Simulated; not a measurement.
The numbers below are computed, except where a source is named.
Problem. Level of theory: scalar-relativistic Kohn-Sham, PBE, spin-polarised, spherical densities, finite nucleus; open shells are filled with parallel spins first (spin-orbit coupling, left out, can overturn this in heavy ions); Fermi nuclear charge, rms radius of each element as measured or else 0.836 A^(1/3) + 0.57 fm (a radial shooting solver on a logarithmic mesh with Libxc functionals). Response by self-consistent Sternheimer equations with the Hartree and adiabatic LDA kernel, the relativistic mass of each level held fixed and spin-orbit coupling left out. For heavy and open-shell atoms this level of theory can miss by tens of per cent. Rank Co+, Pt+, Np, Pr+, In, Hs+, Rn+ (NIST ground configurations) by static dipole polarisability, largest first.

Solution. Np 146.9, Pr+ 96.69, In 80.74, Hs+ 28.38, Rn+ 22.65, Pt+ 16.32, Co+ 11.04 bohr^3.

Cost: 7 timed runs behind this took 1.1 to 6.6 s of wall time each (median 3.6 s), on one thread (processor not recorded).
